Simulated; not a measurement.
Results of a calculation; reference values are marked as such.
Lr3+, 100 electrons, occupied as [Rn] 5f14. Code: a radial shooting solver on a logarithmic mesh with Libxc functionals. Model: scalar-relativistic Kohn-Sham, XLYP, spin-unpolarised, spherical densities, finite nucleus; Fermi nuclear charge, rms radius 5.95 fm (estimated from 0.836 A^(1/3) + 0.57 fm).

Unscreened Slater integrals over Kohn-Sham orbitals (eV).

integral    value
F0(5f,5f)  25.230
F2(5f,5f)  12.496
F4(5f,5f)  8.1683
F6(5f,5f)  6.0040
F0(5f,6p)  18.962
F2(5f,6p)  7.9984
G2(5f,6p)  4.8583
G4(5f,6p)  3.6280
F0(5f,6s)  22.416
G3(5f,6s)  6.6656
F0(5f,5d)  28.976
F2(5f,5d)  14.036
F4(5f,5d)  9.1584
G1(5f,5d)  17.004
G3(5f,5d)  10.553
G5(5f,5d)  7.5519
F0(6p,6p)  16.463
F2(6p,6p)  9.0020
F0(6p,6s)  18.183
G1(6p,6s)  10.913
F0(6p,5d)  20.204
F2(6p,5d)  6.4941
G1(6p,5d)  1.7807
G3(6p,5d)  1.7169
F0(6s,6s)  20.888
F0(6s,5d)  24.613
G2(6s,5d)  4.2420
F0(5d,5d)  34.820
F2(5d,5d)  18.376
F4(5d,5d)  12.551

The calculation behind this took 0.24 s on one thread (processor not recorded).
